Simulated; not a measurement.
The structure below was handed to an optimiser as a first guess. GeF4, start shape: square pyramidal cap; pre-relaxed with PBE-D3(BJ)/def2-TZVP. The geometry shown is the pre-relaxed one.

```xyz
5

Ge     0.0000     0.0000     0.0001
F      1.7436     0.0000     0.0000
F      0.0000     1.7436     0.0000
F     -1.7436     0.0000     0.0000
F      0.0000    -1.7436     0.0000
```
Charge 0, spin multiplicity 1.

The numbers are results of frozen-core MP2/def2-TZVP, restricted as run, not measurements.

After 4 energy evaluations the energy has fallen by 1.25 kcal/mol and the intended bonds are there, in a shape that is square planar. The end point (D4h): first-order saddle, 187i cm⁻¹. The lowest imaginary mode moves mainly F2, F3, F4, F5. The symmetry of the start probably held the run here.
Followed downhill from there, the structure relaxes by a further 48.8 kcal/mol and now the bonds are those of the previous point, in a shape that is tetrahedral (now against before: sorted bond angles differing by up to 71°). The end point (Td): minimum.

Final geometry:
Bonds (Å): Ge1–F2 1.691, Ge1–F3 1.691, Ge1–F4 1.691, Ge1–F5 1.691; angles (°): F2–Ge1–F3 109.5, F2–Ge1–F4 109.5, F2–Ge1–F5 109.5, F3–Ge1–F4 109.5, F3–Ge1–F5 109.5, F4–Ge1–F5 109.5.

Bonds are judged by distance (1.2 times the sum of covalent radii, 1.32 for bridging hydrogen, 1.5 where pieces are held stiffly; atoms across a flat four-ring of two O, N, S or halogen bridges, and doubly bridged s-block atoms, are not joined).

The first relaxation and Hessian took roughly 80 core-seconds.
